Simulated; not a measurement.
Species: Cs+. Configuration: [Kr] 4d10 5p6 6s2 (not the ground configuration).

Method: scalar-relativistic Kohn-Sham, LDA (Slater exchange, Perdew-Wang correlation), spin-unpolarised, spherical densities, point nucleus; computed with a radial shooting solver on a logarithmic mesh with Libxc functionals.

Energy parts (hartree):
| part | energy |
|---|---|
| total | -7778.5196 |
| kinetic | 8193.7076 |
| electron-nucleus | -18796.3780 |
| Hartree | 3009.3035 |
| exchange-correlation | -185.1526 |

Orbitals (lengths in bohr, moments of r in powers of bohr; r(max) is where P^2 peaks; r(90%) holds 90 % of the orbital's charge):
orbital,occ.,eigenvalue (hartree),r(max),<1/r>,r(90%)
1s,2,-1314.897,0.01680,59.35,0.0470
2s,2,-206.8619,0.09497,13.63,0.173
2p,6,-185.7328,0.07620,13.00,0.160
3s,2,-43.52059,0.2728,4.910,0.440
3p,6,-36.72043,0.2668,4.664,0.446
3d,10,-26.71170,0.2202,4.421,0.429
4s,2,-8.73628,0.6423,2.022,1.000
4p,6,-6.55715,0.6725,1.859,1.08
4d,10,-3.38133,0.7199,1.591,1.26
5s,0,-1.53267,1.507,0.7927,2.39
5p,6,-0.99765,1.704,0.6781,2.80
5d,0,-0.35074,2.348,0.4509,4.35
6s,2,-0.33091,3.704,0.3124,5.82
6p,0,-0.21905,4.495,0.2558,7.08

The highest occupied level is 6s at -9.005 eV. The configuration is held as typed, so some empty levels lie below it. The density falls to 0.001 e/bohr^3 at r = 5.25 bohr. Summed over all electrons, <r^2> = 76.93 bohr^2, which gives a Langevin (diamagnetic) susceptibility term of -60.9 x 10^-6 cm^3/mol.

Run on one thread of a shared host, so times are rough (Arm Neoverse N1): 0.17 s of CPU time, 0.17 s wall, 13 iterations on 2648 mesh points.
